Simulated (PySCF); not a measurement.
## Electron correlation in Pu⁵²⁺ (plutonium, charge +52)

Starting occupation: [Kr] 4d6, 4d3/2 with m_j = -3/2, -1/2, +1/2, +3/2, 4d5/2 with m_j = +3/2, +5/2. Calculation: PySCF 2.14, in an uncontracted even-tempered set (16 s from 8 bohr⁻², ratio 2.8; 14 p from 10 bohr⁻², ratio 2.8; 9 d from 10 bohr⁻², ratio 2.8; 3 f from 42 bohr⁻², ratio 3); X2C-1e with screened-nucleus spin-orbit coupling, Gaussian nucleus. Frozen: [Ar] 3d10; 14 electrons correlated; the 90 highest virtual spinors left out.

MP2 pair energies summed by pair of shells (mhartree):

```
       pair  energy  share (%)
4d3/2-4p3/2  -65.00       20.9
4p3/2-4p3/2  -43.90       14.1
4d5/2-4p3/2  -40.08       12.9
4d3/2-4d3/2  -36.07       11.6
4d3/2-4d5/2  -32.24       10.3
4p1/2-4p3/2  -16.02        5.1
4d3/2-4s1/2  -15.69        5.0
4p3/2-4s1/2  -14.86        4.8
4d3/2-4p1/2  -14.01        4.5
4p1/2-4s1/2   -7.52        2.4
4d5/2-4p1/2   -7.25        2.3
4d5/2-4s1/2   -6.74        2.2
4p1/2-4p1/2   -4.78        1.5
4s1/2-4s1/2   -4.56        1.5
4d5/2-4d5/2   -2.83        0.9
```

Total MP2 correlation energy: -311.54 mhartree.

At this charge the one-electron X2C treatment keeps the bare 1/r₁₂, with no two-electron picture change or Breit term. The effect here is smaller than on the frozen 1s shell.

Time and hardware: the PySCF run behind this took 1.4 s of wall time on one thread of Arm Neoverse V1. The host was shared, so the time is rough. Work shared with other runs, such as the integrals, isn't counted.
